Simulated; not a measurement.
Values are calculated unless marked as measured or tabulated.
Excited configurations of Rn18+: one electron is placed in a higher orbital outside [Kr] 4d10 4f14 5s2 5p5. The ground configuration is [Xe] 4f14. Code: a radial shooting solver on a logarithmic mesh with Libxc functionals. Model: scalar-relativistic Kohn-Sham, PBE, spin-polarised, spherical densities, finite nucleus; open shells are filled with parallel spins first (spin-orbit coupling, left out, can overturn this in heavy ions); Fermi nuclear charge, rms radius 5.6915 fm. Excitation = E - E(ground); binding = E(ion) - E, where the ion is the core of charge +19; n* = 19/sqrt(2 binding) in atomic units. These energies are relativistic, and a one-electron ion of charge +19 with no core already has n* below n in this formula (scalar-relativistic equation, point nucleus: 5d 4.998, 5f 4.999, 6s 5.992, 6p 5.995, 6d 5.997, 7s 6.991, 7p 6.995, 7d 6.997). The quantum defect is therefore taken as that value minus n*, so that it holds no relativistic shift of the bare ion.

outer orbital,excitation (eV),binding (eV),n*,quantum defect,eigenvalue (eV),<r> (bohr)
5d,94.332,392.09,3.539,1.458,-379.94,0.8910
5f,193.39,293.03,4.094,0.905,-282.41,1.032
6s,178.44,307.99,3.993,1.998,-299.95,1.291
6p,212.80,273.62,4.237,1.758,-266.36,1.404
6d,254.88,231.54,4.606,1.392,-225.26,1.564
7s,290.10,196.32,5.002,1.990,-191.93,2.009
7p,307.86,178.56,5.245,1.750,-174.44,2.160
7d,330.45,155.97,5.612,1.385,-152.17,2.377

The Delta-SCF ionisation energy is 486.42 eV (NIST Atomic Spectra Database: 488 eV, theoretical). Self-interaction in the functional shifts the binding energies and quantum defects, so they are the method's values and not measured ones. Open shells are spherical and high-spin; term and fine-structure splittings are not resolved. Spin-orbit splitting is averaged out at the scalar-relativistic level.

Timing: 10 timed runs behind this took 0.19 to 0.25 s of wall time each (median 0.21 s), on one thread (processor not recorded).
